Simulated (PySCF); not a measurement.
A GIAO shielding run with PySCF 2.14 (density fitting, non-relativistic, gas phase) on SMILES [SiH3]P([SiH3])[SiH2]C1CC1, C$_{3}$H$_{13}$PSi$_{3}$:

```
$ OMP_NUM_THREADS=1 python probes_run.py task.json out

{"job": {"kind": "nmr", "xc": "B3LYP", "basis": "pcSseg-1", "pop": false}, "charge": 0, "multiplicity": 1}
Si     1.791057     1.170620     0.731098
P      1.737581    -0.365293    -0.921435
Si     2.573799    -2.081113     0.281598
Si    -0.448215    -0.926135    -0.735739
C     -1.502350     0.572058    -1.075397
C     -2.922445     0.634145    -0.564646
C     -1.880298     1.504785     0.052308
H      1.267407     2.467484     0.209467
H      0.996251     0.771307     1.935735
H      3.217163     1.351560     1.142369
H      4.043892    -1.875557     0.448001
H      2.335835    -3.344133    -0.480937
H      1.947854    -2.209775     1.635663
H     -0.696243    -2.025183    -1.719240
H     -0.783773    -1.429882     0.637314
H     -1.326522     1.052998    -2.044514
H     -3.305019    -0.208853     0.019616
H     -3.670569     1.097643    -1.213605
H     -1.542187     1.263060     1.064957
H     -1.900998     2.576190    -0.163453
```

Hardware: 1 thread of an Intel Xeon 6975P-C, shared host. The job also computes ring-centre shieldings.

(1) How large is the calculation?

(2) How long does it take, and how much memory does it need?

(3) And these other runs on the same molecule and hardware: GIAO shielding at PBE0/pcSseg-1?

Answers

(1) 88 electrons, 212 basis functions and 1195 auxiliary functions.

(2) 31 s of wall time, with 13 SCF cycles and 4 response iterations; peak memory 1.1 GiB. Times on a shared host scatter by some tens of per cent.

(3) PBE0/pcSseg-1: 212 functions, 31 s.
